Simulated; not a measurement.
Reactions of C₂H₉ClSi₂, SMILES `CC[SiH]([SiH3])Cl`.

Calculated with an electronic-structure code (gas phase, PBE0-D4/def2-TZVP geometries, no zero-point term in ΔE). CCSD(T)/CBS is the MP2 limit (def2-TZVPP, def2-QZVPP) plus CCSD(T) − MP2 in def2-TZVPP, frozen cores. This one scheme is used for every species. Functionals use def2-TZVPP. def2 core potentials past Kr. For I outer-core shells are correlated without core-valence functions, which leaves a few kJ/mol of doubt a bond. Scalar relativity is left out up to krypton. One conformer a species, not always the lowest.

| reaction | MP2/CBS(def2) (kcal/mol) | ωB97X-V (kcal/mol) | B2PLYP (kcal/mol) | CCSD(T)/CBS(def2) (kcal/mol) |
| --- | --- | --- | --- | --- |
| `CC[SiH]([SiH3])Cl` → `C[Si](C)([SiH3])Cl` | -14.6 | -13.7 | -13.9 | -13.9 |
| `CC[SiH]([SiH3])Cl` → `[SiH3]CC([SiH3])Cl` | 41.1 | 41.3 | 41.6 | 41.2 |
| `CC[SiH]([SiH3])Cl` + `C=N` → `C=N[SiH]([SiH3])Cl` + `CC` | -13.0 | -12.3 | -14.0 | -12.1 |
| `CC[SiH]([SiH3])Cl` + `CBI` → `CB[SiH]([SiH3])Cl` + `CCI` | 32.4 | 30.0 | 30.3 | 30.2 |
| `CC[SiH]([SiH3])Cl` → `C[SiH2]C[SiH2]Cl` | -15.4 | -12.7 | -13.7 | -13.6 |
| `CC[SiH]([SiH3])Cl` + `N#C[SiH](C#N)C#N` → `CC[SiH2][SiH3]` + `N#C[Si](Cl)(C#N)C#N` | 4.2 | 4.5 | 4.2 | 4.4 |
| `CC[SiH]([SiH3])Cl` + `[ZnH2]` → `C[CH2][ZnH]` + `[SiH3][SiH2]Cl` | 6.5 | 8.0 | 6.2 | 6.9 |
| `CC[SiH]([SiH3])Cl` + CH₃OH → `CC[SiH](Cl)OC` + SiH₄ | -28.6 | -27.2 | -28.6 | -27.1 |
| `CC[SiH]([SiH3])Cl` + `C#C[Si](F)(F)Cl` → `C#C[SiH]([SiH3])Cl` + `CC[Si](F)(F)Cl` | -2.2 | -2.7 | -2.7 | -2.2 |
| `CC[SiH]([SiH3])Cl` + CH₃NH₂ → `CN[SiH]([SiH3])Cl` + `CC` | -16.0 | -15.8 | -16.6 | -15.7 |

Largest T1 diagnostic: 0.016, for `[ZnH2]`.

Wall times of runs on species here (3 to 15 atoms): PBE0-D4/def2-TZVPP single point (24 runs), 0.45 to 38 s each on 2 to 4 threads, plus one NVIDIA H100 GPU for 5 of the runs; PBE0-D4/def2-TZVP vibrational analysis (16 runs), 9 s to 6.6 min each on 2 to 4 threads. They ran on various AMD EPYC, Arm Neoverse and Intel Xeon processors (where recorded). Some hosts and some GPUs were shared, so the times are rough. The program was a development build.
